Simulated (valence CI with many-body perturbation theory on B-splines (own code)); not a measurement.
**Forbidden lines of Bk64+**

Method: valence CI with perturbative core correlation (CI+MBPT): five valence electrons over a frozen Dirac-Fock core [Ar] 3d10, radial functions for each j: 11 s, 11 p, 10 d, 8 f, 5 g, 2 h, with the one-electron correlation potential Σ1 (screened to all orders), the two-electron term Σ2, the three-electron term Σ3, Breit, model QED; selected single and double excitations, second order for the rest, scaled by the run's own slope (own B-spline code, finite nucleus).

No measured spectrum was set against this ion. As an estimate, large intervals hold to a few tenths of a per cent, small ones and those within an open d or f shell to about a per cent. Among the levels kept, up to 2100 cm⁻¹ of a level comes from second order outside the variational space, and about a tenth of that is noise between levels of different J, which matters for small intervals.

Lines 1 to 16 of 16 in falling wavelength, among levels below 1321.6 eV, chosen from the decays that carry over 1 % of a level's rate. Wavelengths and rates use the calculated energies. Electric multipoles are in the length gauge, E1 and E2 with the static RPA response of the core. Weak lines are less certain than strong ones. Lines between different terms over intervals too small for the method are left out, as are lines whose strength nearly cancels.

Levels are named by their leading jj configuration (3d3/2^4 stands for four electrons in 3d with j = 3/2), which in mixed levels can hold well under half, so a name can repeat and another be missing. Letters in brackets count levels of one name in rising energy.

| λ vac (Å) | Upper | Lower | Type | A (s⁻¹) | Branch % |
| --- | --- | --- | --- | --- | --- |
| 148.7 | (4s^2 4p1/2 4p3/2 4d5/2) J=9/2 | (4s^2 4p1/2 4p3/2 4d3/2) J=7/2 | M1 | 3.36e+06 | 4.8 |
| 31.62 | (4s^2 4p1/2 4p3/2 4d5/2) J=7/2 [a] | (4s^2 4p1/2^2 4d5/2) J=5/2 | M1 | 3.44e+08 | 12.4 |
| 30.92 | (4s^2 4p1/2 4p3/2 4d5/2) J=9/2 | (4s^2 4p1/2^2 4d5/2) J=5/2 | E2 | 3.99e+07 | 56.8 |
| 30.74 | (4s^2 4p3/2^2 4d5/2) J=7/2 | (4s^2 4p1/2 4p3/2 4d5/2) J=5/2 [a] | M1 | 2.84e+08 | 1.5 |
| 30.68 | (4s^2 4p3/2^2 4d5/2) J=5/2 [a] | (4s^2 4p1/2 4p3/2 4d5/2) J=3/2 [b] | M1 | 2.13e+08 | 1.1 |
| 30.63 | (4s^2 4p1/2 4p3/2 4d3/2) J=1/2 [a] | (4s^2 4p1/2^2 4d3/2) J=3/2 | M1 | 3.77e+08 | 1.0 |
| 30.60 | (4s^2 4p1/2 4p3/2^2) J=3/2 | (4s^2 4p1/2^2 4p3/2) J=3/2 | M1 | 5.95e+08 | 96.2 |
| 30.60 | (4s^2 4p1/2 4p3/2^2) J=3/2 | (4s^2 4p1/2^2 4p3/2) J=3/2 | E2 | 2.23e+07 | 3.6 |
| 30.04 | (4s^2 4p1/2 4p3/2^2) J=5/2 | (4s^2 4p1/2^2 4p3/2) J=3/2 | M1 | 1.01e+08 | 44.6 |
| 30.04 | (4s^2 4p1/2 4p3/2^2) J=5/2 | (4s^2 4p1/2^2 4p3/2) J=3/2 | E2 | 8.14e+07 | 36.1 |
| 29.76 | (4s^2 4p3/2^2 4d5/2) J=7/2 | (4s^2 4p1/2 4p3/2 4d5/2) J=7/2 [a] | M1 | 1.94e+08 | 1.0 |
| 29.31 | (4s^2 4p1/2 4p3/2^2) J=1/2 | (4s^2 4p1/2^2 4p3/2) J=3/2 | M1 | 3.23e+08 | 83.2 |
| 29.31 | (4s^2 4p1/2 4p3/2^2) J=1/2 | (4s^2 4p1/2^2 4p3/2) J=3/2 | E2 | 6.51e+07 | 16.8 |
| 28.35 | (4s^2 4p3/2^2 4d5/2) J=5/2 [a] | (4s^2 4p1/2 4p3/2 4d5/2) J=7/2 [a] | M1 | 3.42e+08 | 1.7 |
| 15.23 | (4s 4p1/2^2 4p3/2 4d3/2) J=7/2 | (4s^2 4p1/2^2 4p3/2) J=3/2 | E2 | 1.24e+09 | 1.0 |
| 15.18 | (4s 4p1/2^2 4d3/2^2) J=5/2 | (4s^2 4p1/2^2 4d3/2) J=3/2 | E2 | 2.34e+09 | 1.1 |

The calculation behind this took 4.8 min (wall time) on one thread of Arm Neoverse V1. The host was shared with other jobs.
